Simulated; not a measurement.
The numbers below are computed, except where a source is named.
All-electron atom: the neptunium ion Np76+ in [Ne] 3s2 3p5.

Level of theory: scalar-relativistic Kohn-Sham, PBE, spin-unpolarised, spherical densities, point nucleus (a radial shooting solver on a logarithmic mesh with Libxc functionals).

Energy parts (hartree):
part                       energy
total                 -21466.9815
kinetic                26547.9006
electron-nucleus      -49632.6091
Hartree                 1850.1299
exchange-correlation    -232.4029

Orbitals (lengths in bohr, moments of r in powers of bohr; r(90%) holds 90 % of the orbital's charge):
orbital,occ.,eigenvalue (hartree),<1/r>,r(90%),<r^4>
1s,2,-4632.143,125.6,0.0249,1.838e-07
2s,2,-1065.654,29.82,0.0872,0.00002406
2p,6,-924.0530,24.69,0.0851,0.00002182
3s,2,-421.1765,11.71,0.200,0.0006813
3p,5,-380.5781,10.27,0.206,0.0007592

The highest occupied level is 3p at -10356.1 eV. Summed over all electrons, <r^2> = 0.1825 bohr^2, which gives a Langevin (diamagnetic) susceptibility term of -0.145 x 10^-6 cm^3/mol. The density falls to 0.001 e/bohr^3 at r = 0.45 bohr.

Cost: the calculation behind this took 0.06 s (wall time) on one thread (processor not recorded).
